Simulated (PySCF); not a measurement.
A side-by-side comparison of computed properties.

First species: C₃H₉BrOSi.
SMILES: `CCCO[SiH2]Br`

Second species: n-PeOEt, C7H16O.
InChI=1S/C7H16O/c1-3-5-6-7-8-4-2/h3-7H2,1-2H3

Levels: wB97X-D/def2-SVPD for HOMO energy, LUMO energy, HOMO–LUMO gap and static isotropic polarisability; TDDFT wB97X-D/def2-SVPD for lowest singlet excitation; TDA wB97X-D/def2-SVPD for lowest triplet excitation (Tamm–Dancoff); ΔSCF wB97X-D/def2-SVPD for vertical ionisation energy. Geometries: PBE0-D3(BJ)/def2-SVP. Each species is one conformer at its optimised geometry, gas phase, non-relativistic unless stated. Electronic properties by PySCF.

Dipoles, sizes and rotational constants follow the conformer. The torsions of the flexible species, by atom-mapped SMILES:
- `[CH3:1][CH2:2][CH2:3][O:4][SiH2:5][Br:6]`: C1–C2–C3–O4 180°, C2–C3–O4–Si5 169°, C3–O4–Si5–Br6 -56°

The conformers of `CCCCCOCC` aren't listed.

Values for the first species:

| Quantity | Value |
| --- | --- |
| HOMO energy | -10.21 eV |
| LUMO energy | 1.66 eV |
| HOMO–LUMO gap | 11.87 eV |
| Lowest singlet excitation | 7.17 eV |
| Lowest triplet excitation (Tamm–Dancoff) | 6.76 eV |
| Static isotropic polarisability | 88.4 au |
| Vertical ionisation energy | 10.52 eV |

Q: Estimate the same properties for the second species, and the change in each.

A: 
| property | first | second | second less first |
| --- | --- | --- | --- |
| HOMO energy | -10.21 eV | -9.23 eV | +0.98 eV |
| LUMO energy | 1.66 eV | 2.42 eV | +0.76 eV |
| HOMO–LUMO gap | 11.87 eV | 11.65 eV | -0.22 eV |
| lowest singlet excitation | 7.17 eV | 7.49 eV | +0.32 eV |
| lowest triplet excitation (Tamm–Dancoff) | 6.76 eV | 7.41 eV | +0.65 eV |
| static isotropic polarisability | 88.4 au | 93.1 au | +4.7 au |
| vertical ionisation energy | 10.52 eV | 9.48 eV | -1.04 eV |

On the first: The vertical singlet–triplet gap S1 − T1 is 0.41 eV (TDDFT singlet less Tamm–Dancoff triplet; S1: HOMO→LUMO, weight 0.89; T1: HOMO→LUMO, weight 0.85). The ΔSCF ionisation energy exceeds −ε(HOMO) by 0.31 eV with wB97X-D. Relativistic effects, spin–orbit coupling among them, are left out although an element past zinc is present.

On the second: The principal polarisabilities are 81.7, 89.6 and 107.9 au; their mean is the isotropic value. The ΔSCF ionisation energy exceeds −ε(HOMO) by 0.25 eV with wB97X-D.

Cost: of two timed runs behind this (TDDFT wB97X-D/def2-SVPD; inputs of 15 to 24 atoms), the shorter took 3 min of wall time and the longer 3.8 min, on one thread (processor not recorded).
